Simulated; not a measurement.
The americium ion Am4+, 91 electrons, occupied as [Rn] 5f5.

Calculated with a radial shooting solver on a logarithmic mesh with Libxc functionals: scalar-relativistic Kohn-Sham, PBE, spin-polarised, spherical densities, point nucleus; open shells are filled with parallel spins first (spin-orbit coupling, left out, can overturn this in heavy ions).

Energy parts (hartree):
part                       energy
total                 -30387.7026
kinetic                36319.6082
electron-nucleus      -77315.0318
Hartree                11106.8282
exchange-correlation    -499.1073

Orbitals (lengths in bohr, moments of r in powers of bohr; r(90%) holds 90 % of the orbital's charge):
| orbital | occ. | eigenvalue (hartree) | r(90%) |
|---|---|---|---|
| 1s down | 1 | -4619.608 | 0.0241 |
| 1s up | 1 | -4619.608 | 0.0241 |
| 2s up | 1 | -875.7750 | 0.0853 |
| 2s down | 1 | -875.7745 | 0.0853 |
| 2p up | 3 | -718.5607 | 0.0840 |
| 2p down | 3 | -718.5602 | 0.0840 |
| 3s up | 1 | -224.6233 | 0.207 |
| 3s down | 1 | -224.6011 | 0.207 |
| 3p up | 3 | -181.3577 | 0.218 |
| 3p down | 3 | -181.3343 | 0.218 |
| 3d up | 5 | -145.8739 | 0.206 |
| 3d down | 5 | -145.8556 | 0.206 |
| 4s up | 1 | -59.51489 | 0.434 |
| 4s down | 1 | -59.50059 | 0.434 |
| 4p up | 3 | -45.41097 | 0.474 |
| 4p down | 3 | -45.39922 | 0.474 |
| 4d up | 5 | -31.92631 | 0.503 |
| 4d down | 5 | -31.91328 | 0.503 |
| 4f up | 7 | -17.87207 | 0.515 |
| 4f down | 7 | -17.85086 | 0.515 |
| 5s up | 1 | -14.67013 | 0.882 |
| 5s down | 1 | -14.59866 | 0.880 |
| 5p up | 3 | -10.24757 | 1.00 |
| 5p down | 3 | -10.15349 | 1.00 |
| 5d up | 5 | -5.77103 | 1.19 |
| 5d down | 5 | -5.65670 | 1.19 |
| 6s up | 1 | -3.43689 | 1.90 |
| 6s down | 1 | -3.32879 | 1.92 |
| 6p up | 3 | -2.31458 | 2.31 |
| 6p down | 3 | -2.23431 | 2.34 |
| 5f up | 5 | -1.68891 | 1.84 |
| 5f down | 0 | -1.57285 | 1.88 |
| 6d up | 0 | -1.26506 | 3.21 |
| 6d down | 0 | -1.22233 | 3.28 |
| 7s up | 0 | -1.18486 | 4.03 |
| 7s down | 0 | -1.15928 | 4.08 |

The highest occupied level is 5f up at -45.958 eV. For comparison, the ionisation energy in NIST's Atomic Spectra Database is 50 eV (theoretical). In exact Kohn-Sham theory the highest level is minus the ionisation energy, but local and semilocal functionals leave it too shallow, through self-interaction and a potential that decays too fast; potentials with the right tail come closer. The density falls to 0.001 e/bohr^3 at r = 3.32 bohr. Spin moment in Bohr magnetons: 5. Summed over all electrons, <r^2> = 46.51 bohr^2, which gives a Langevin (diamagnetic) susceptibility term of -36.8 x 10^-6 cm^3/mol.

Timing: the run behind this took 0.5 s of wall time on one thread (processor not recorded).
